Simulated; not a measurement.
Am V, configuration [Rn] 5f4 7s1 (not the ground configuration).

Calculated with a radial shooting solver on a logarithmic mesh with Libxc functionals: Dirac Kohn-Sham, LDA (Slater exchange, VWN5 correlation), spin-unpolarised, spherical densities, point nucleus; open shells fill j = l - 1/2 first.

Energy parts (eV):
part                       energy
total                  -830016.51
kinetic                1037984.98
electron-nucleus      -2158122.08
Hartree                 303489.96
exchange-correlation    -13369.37

Orbitals (lengths in bohr, moments of r in powers of bohr; r(max) is where P^2 peaks):
| orbital | occ. | eigenvalue (eV) | <r^2> | <r> | r(max) | small-component weight |
|---|---|---|---|---|---|---|
| 1s1/2 | 2 | -125297.0 | 0.0002384 | 0.01300 | 0.007645 | 1.38e-01 |
| 2s1/2 | 2 | -23731.27 | 0.003496 | 0.05374 | 0.04618 | 3.26e-02 |
| 2p1/2 | 2 | -22906.11 | 0.002392 | 0.04333 | 0.03266 | 3.28e-02 |
| 2p3/2 | 4 | -18411.94 | 0.003554 | 0.05399 | 0.04200 | 2.73e-02 |
| 3s1/2 | 2 | -6090.678 | 0.02265 | 0.1402 | 0.1306 | 1.12e-02 |
| 3p1/2 | 2 | -5716.228 | 0.02029 | 0.1314 | 0.1207 | 1.12e-02 |
| 3p3/2 | 4 | -4671.980 | 0.02637 | 0.1506 | 0.1392 | 9.59e-03 |
| 3d3/2 | 4 | -4087.412 | 0.01970 | 0.1296 | 0.1067 | 9.49e-03 |
| 3d5/2 | 6 | -3879.516 | 0.02131 | 0.1351 | 0.1115 | 9.10e-03 |
| 4s1/2 | 2 | -1618.524 | 0.1043 | 0.3038 | 0.2901 | 4.14e-03 |
| 4p1/2 | 2 | -1448.543 | 0.1037 | 0.3015 | 0.2858 | 4.03e-03 |
| 4p3/2 | 4 | -1171.521 | 0.1306 | 0.3390 | 0.3214 | 3.41e-03 |
| 4d3/2 | 4 | -903.4622 | 0.1288 | 0.3343 | 0.3085 | 3.20e-03 |
| 4d5/2 | 6 | -853.1021 | 0.1372 | 0.3453 | 0.3186 | 3.05e-03 |
| 4f5/2 | 6 | -499.9882 | 0.1282 | 0.3313 | 0.2684 | 2.71e-03 |
| 4f7/2 | 8 | -486.4936 | 0.1322 | 0.3366 | 0.2728 | 2.65e-03 |
| 5s1/2 | 2 | -404.6839 | 0.4373 | 0.6253 | 0.5969 | 1.38e-03 |
| 5p1/2 | 2 | -336.9001 | 0.4711 | 0.6476 | 0.6120 | 1.29e-03 |
| 5p3/2 | 4 | -267.9774 | 0.5926 | 0.7266 | 0.6846 | 1.06e-03 |
| 5d3/2 | 4 | -168.8536 | 0.7301 | 0.8023 | 0.7325 | 8.66e-04 |
| 5d5/2 | 6 | -158.4777 | 0.7797 | 0.8291 | 0.7557 | 8.18e-04 |
| 6s1/2 | 2 | -97.7612 | 1.982 | 1.334 | 1.242 | 3.66e-04 |
| 6p1/2 | 2 | -76.6392 | 2.383 | 1.460 | 1.338 | 3.05e-04 |
| 6p3/2 | 4 | -63.5996 | 3.061 | 1.656 | 1.515 | 2.41e-04 |
| 5f5/2 | 4 | -51.6987 | 1.533 | 1.139 | 0.9202 | 4.46e-04 |
| 5f7/2 | 0 | -50.2279 | 1.596 | 1.162 | 0.9364 | 4.31e-04 |
| 6d3/2 | 0 | -38.0553 | 5.042 | 2.119 | 1.878 | 1.46e-04 |
| 6d5/2 | 0 | -36.6979 | 5.375 | 2.188 | 1.944 | 1.37e-04 |
| 7s1/2 | 1 | -34.3716 | 8.829 | 2.826 | 2.676 | 9.45e-05 |
| 7p1/2 | 0 | -28.3134 | 11.04 | 3.158 | 2.993 | 7.83e-05 |
| 7p3/2 | 0 | -25.3434 | 13.35 | 3.473 | 3.328 | 6.79e-05 |
| 6f5/2 | 0 | -17.4450 | 15.08 | 3.668 | 3.317 | 5.58e-05 |
| 6f7/2 | 0 | -17.3064 | 15.37 | 3.703 | 3.355 | 5.55e-05 |

The highest occupied level is 7s1/2 at -34.372 eV. The configuration is held as typed, so some empty levels lie below it. Summed over all electrons, <r^2> = 52.25 bohr^2, which gives a Langevin (diamagnetic) susceptibility term of -41.4 x 10^-6 cm^3/mol.

Cost: the run behind this took 0.34 s of wall time on one thread (processor not recorded).
